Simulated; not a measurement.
SiC4, relaxed as a singlet with RKS r2SCAN-D4/def2-SVP, starting from the GFN1-xTB geometry. Force threshold 0.02 eV/Å.

The restricted singlet is unstable towards broken spin symmetry in Hartree–Fock (as tested in another run); at r2SCAN-D4/def2-SVP this wasn't settled. Another isomer (singlet) lies 1.31 eV lower at PBE0-D4/def2-TZVP; other spin states weren't run for this one.

Start:

```xyz
5

Si    0.4929   -0.3925   -1.4765
C     0.7648    1.1053   -0.3489
C    -0.0592    0.5964    0.4972
C    -0.9465   -0.3429    1.1320
C    -0.2519   -0.9663    0.1962
```

Task: Estimate the energy that the relaxation releases and the steps that it takes.

Result: 6.6 kcal/mol, in 11 steps; 4.1 s on 4 threads of Intel Xeon 6975P-C on a shared host. No frequencies were taken in this run, so the end may be a saddle point.

Task: Does the start keep its bonding?

Result: By distances, no bond broke or formed. The bond that changes most is Si1–C3, from 2.28 to 2.10 Å (atoms count from 1).

Task: Predict the relaxed structure.

Result: 
```xyz
5

Si    0.3796   -0.2794   -1.4532
C     0.8461    1.1338   -0.3413
C    -0.0585    0.5811    0.4065
C    -0.9948   -0.3082    1.0060
C    -0.1723   -1.1273    0.3819
```
Bond lengths: 4 × C–C 1.30 to 1.71 Å; 3 × C–Si 1.86 to 2.10 Å.
